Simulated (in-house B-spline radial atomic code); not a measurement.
Successive ionisation energies of mendelevium; each step leads to the configuration of the next row (after the last: [Ne] 3s2 3p1/2(1)). Dirac energy differences include first-order Breit, QED and recoil terms. NIST's values go from ground level to ground level; the uncertainty of those that are theory runs from under 0.1 % in few-electron ions to several per cent in heavy many-electron ones. Computed with an all-electron radial atomic-structure program (B-spline basis): Dirac-Hartree-Fock, jj configuration that fills j = l - 1/2 first, finite nuclei.

A number in brackets counts the electrons of a j subshell.

| ion | configuration | ionisation energy (eV) | tabulated value (eV) | tabulated kind | computed minus tabulated (eV) | highest orbital | largest mean radius (bohr) |
| --- | --- | --- | --- | --- | --- | --- | --- |
| Md73+ | [Ar] 3d10 | 9433.9 | 9430 | tabulated theory | 4 | 3d5/2 | 0.135 |
| Md74+ | [Ar] 3d3/2(4) 3d5/2(5) | 9625.3 | 9620 | tabulated theory | 5 | 3d5/2 | 0.13446 |
| Md75+ | [Ar] 3d3/2(4) 3d5/2(4) | ? | ? | tabulated theory | ? | ? | ? |
| Md76+ | [Ar] 3d3/2(4) 3d5/2(3) | 10012.8 | 10020 | tabulated theory | -7 | 3d5/2 | 0.13339 |
| Md77+ | [Ar] 3d3/2(4) 3d5/2(2) | 10208.9 | 10220 | tabulated theory | -11 | 3d5/2 | 0.13286 |
| Md78+ | [Ar] 3d3/2(4) 3d5/2(1) | 10406.6 | 10410 | tabulated theory | -3 | 3d5/2 | 0.13234 |
| Md79+ | [Ar] 3d3/2(4) | 10928.9 | 10930 | tabulated theory | -1 | 3d3/2 | 0.13181 |
| Md80+ | [Ar] 3d3/2(3) | 11137.5 | 11130 | tabulated theory | 8 | 3d3/2 | 0.13123 |
| Md81+ | [Ar] 3d3/2(2) | 11347.9 | 11350 | tabulated theory | -2 | 3d3/2 | 0.13065 |
| Md82+ | [Ar] 3d3/2(1) | 11560.0 | 11560 | tabulated theory | 0 | 3d3/2 | 0.13007 |
| Md83+ | [Ne] 3s2 3p6 | 12134.3 | 12130 | tabulated theory | 4 | 3p3/2 | 0.1295 |
| Md84+ | [Ne] 3s2 3p1/2(2) 3p3/2(3) | ? | ? | tabulated theory | ? | ? | ? |
| Md85+ | [Ne] 3s2 3p1/2(2) 3p3/2(2) | 12498.7 | 12500 | tabulated theory | -1 | 3p3/2 | 0.12854 |
| Md86+ | [Ne] 3s2 3p1/2(2) 3p3/2(1) | ? | ? | tabulated theory | ? | ? | ? |
| Md87+ | [Ne] 3s2 3p1/2(2) | 14562.5 | 14560 | tabulated theory | 2 | 3p1/2 | 0.11965 |

Q: Fill in the row of Md75+.

A: ionisation energy (eV): 9818.3; tabulated value (eV): 9810; computed minus tabulated (eV): 8; highest orbital: 3d5/2; largest mean radius (bohr): 0.13393.

Q: Fill in the row of Md84+.

A: ionisation energy (eV): 12316.0; tabulated value (eV): 12310; computed minus tabulated (eV): 6; highest orbital: 3p3/2; largest mean radius (bohr): 0.129.

Q: Fill in the row of Md86+.

A: ionisation energy (eV): 12682.5; tabulated value (eV): 12680; computed minus tabulated (eV): 3; highest orbital: 3p3/2; largest mean radius (bohr): 0.12808.

Timing: 16 timed runs behind this took 0.15 to 0.43 s of wall time each (median 0.23 s), on one thread (processor not recorded).
